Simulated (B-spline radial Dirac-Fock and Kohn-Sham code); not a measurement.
# Core and valence levels of Ra⁷⁵⁺

System: Ra⁷⁵⁺ in the configuration [Ne] 3s2 3p1; nuclear rms radius 5.7211 fm (A = 226).

The run's input, task.json:

```json
{"items": [{
  "Z": 88,
  "q": 75,
  "cfg": [[1, 0, 2], [2, 0, 2], [2, 1, 6], [3, 0, 2], [3, 1, 1]],
  "A": 226,
  "rrms": 5.7211,
  "do": ["binding"]
}]}
```

Run with: `python xray_run.py task.json out`

These are calculated numbers from a radial B-spline solver; the model is relaxed Dirac-Fock hole states (ΔSCF) with Breit and QED corrections and a finite nucleus. The model has no electron correlation. Energies are counted from the vacuum level.

All terms are in eV, carry their sign (relaxation lowers the binding energy) and add up to the binding energy; ⟨r⟩ is the mean radius of the orbital in the initial state.

| subshell | −ε (Koopmans) | relaxation | Gaunt | retardation | self-energy | vacuum polarisation | binding energy | ⟨r⟩ (bohr) |
| --- | --- | --- | --- | --- | --- | --- | --- | --- |
| K | 111781.5 | -31.27 | -438.62 | 38.29 | -286.65 | 67.11 | ? | 0.015 |
| L1 | 26142.4 | -4.97 | -51.06 | 3.49 | -46.93 | 10.46 | 26053.4 | 0.060 |
| L2 | 25472.7 | -7.69 | -86.52 | 7.35 | -3.63 | 1.07 | 25383.2 | 0.049 |
| L3 | 22308.9 | -5.27 | -54.08 | 12.44 | -4.68 | -0.28 | 22257.0 | 0.058 |
| M1 | 10592.1 | -0.42 | -13.58 | 1.49 | -12.90 | 2.82 | 10569.6 | 0.146 |
| M2,3 | 9815.2 | -0.41 | -16.65 | 3.51 | -1.62 | 0.07 | 9800.1 | 0.150 |

Question: Which binding energy belongs in the row of K?

Answer: 111130.3 eV, the sum of the terms in that row (to rounding).

For the deepest level, K (1s), the Breit terms make up -0.360 % of the binding energy, QED -0.198 % and orbital relaxation -0.028 %.

Spin-orbit splittings: 2p 3126.2 eV.

Going to the tabulated ground configuration of the next ion removes an electron from M2,3 (3p), computed at 9800.1 eV. NIST lists 10360 ± 100 eV as the ionisation energy of this species (theoretical), +559.90 eV from the computed value. Where a p, d or f shell is open in either ion the computed value averages over both j values and all terms, while the table refers to the lowest levels; that difference holds spin-orbit splitting (largest in heavy or highly charged ions), term energies where several electrons share open shells, and correlation, and it can reach 10 % or more.
